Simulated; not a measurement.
The structure below was handed to an optimiser as a first guess. Se2F2, start arrangement: two intended bridges, planar ring.

```xyz
4

Se     0.0000     0.0000    -1.3275
Se     0.0000     0.0000     1.3275
F      1.3755     0.0000     0.0000
F     -1.3755     0.0000     0.0000
```
Charge 0, spin multiplicity 1.

The numbers are results of B3LYP (VWN5)-D3(BJ)/def2-TZVP, restricted, not measurements.

After 6 energy evaluations the energy has fallen by 232.0 kJ/mol and the network of the start is kept, and the end is planar, 4 bonds (2 F with 2 neighbours, 2 Se with 2 neighbours). The end point (D2h): saddle of order 1 or more (441i, 27i cm⁻¹; values under 40i may be noise). The lowest imaginary mode moves mainly F4, F3. The symmetry of the start probably held the run here.
Displaced along the imaginary mode, the structure relaxes by a further 65.6 kJ/mol and now it ends as a unit of FSe + FSe held by two equivalent long Se···F contacts of 2.51 Å. No longer counted as bonds: Se1–F3 (2.01 → 2.51 Å), Se2–F4 (2.01 → 2.51 Å). The end point (C2h): minimum.

Final geometry:
```xyz
4

Se    -0.1386     0.0000    -1.7429
Se     0.1386     0.0000     1.7429
F      1.2414     0.0000     0.3535
F     -1.2414     0.0000    -0.3535
```

Another start of this set ends 310.2 kJ/mol lower at this level (F[Se][Se]F; C2). The multiplicity was held at 1; other spin states were not compared, and one may lie lower. Bonds are judged by distance (1.2 times the sum of covalent radii, 1.32 for bridging hydrogen, 1.5 where pieces are held stiffly; atoms across a flat four-ring of two O, N, S or halogen bridges, and doubly bridged s-block atoms, are not joined).
